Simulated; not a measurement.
Problem. Neutral nobelium, [Rn] 5f14 7s2. Method: non-relativistic Kohn-Sham, exchange-only PBE, spin-polarised, spherical densities, point nucleus; computed with a radial shooting solver on a logarithmic mesh with Libxc functionals. Every spin shell is full or empty, so the densities are truly spherical. Functionals are evaluated on that one density, not self-consistently. Rank these orbital-free kinetic functionals by their error against the exact value of the orbitals, and give that value: Thomas-Fermi, von Weizsacker, TF + vW, TF + vW/9, TF + vW/5, Perdew 92, Thakkar, Pearson, LKT, PG1, DePristo-Kress.

Solution. Exact: 32788.0 hartree. From best to worst, with 100 (|E| - |E exact|)/|E exact| (equal figures are ties): DePristo-Kress -0.20, Perdew 92 -0.63, TF + vW/9 -0.63, Pearson -0.76, Thakkar -0.84, TF + vW/5 +2.26, Thomas-Fermi -4.26, PG1 +11.30, LKT +14.53, TF + vW +28.35, von Weizsacker -67.39.

Time and hardware: the run behind this took 0.55 s (wall time) on one thread (processor not recorded).
